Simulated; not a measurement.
Results at the PBE0-D4/def2-TZVP geometry: HOMO energy (PBE/def2-TZVPP) -5.86 eV; LUMO energy (B3LYP/def2-TZVPP) -0.68 eV; size of the dipole moment (ωB97M-V/def2-TZVPP) 1.83 D.

Each molecule was computed in one conformer, which needn't be the lowest.

Q: Which molecule gave them?
A. `C=C(O)NC`
B. `COCC=N`
C. `FCS[SiH3]`
D. `CO/C=C/N`

A: B. The others give `CO/C=C/N`: -4.27, 0.82, 1.42; `FCS[SiH3]`: -6.31, -0.23, 1.39; `C=C(O)NC`: -4.56, 0.74, 0.94.

B3LYP here is the variant with VWN-RPA as its local correlation; programs differ in this.

Wall-clock times of runs on species here: PBE0-D4/def2-TZVP vibrational analysis (3 runs), 2.2 to 3.7 min each. They ran on 2 to 4 threads of Arm Neoverse N1 or Arm Neoverse V1. Shared hosts; development build.
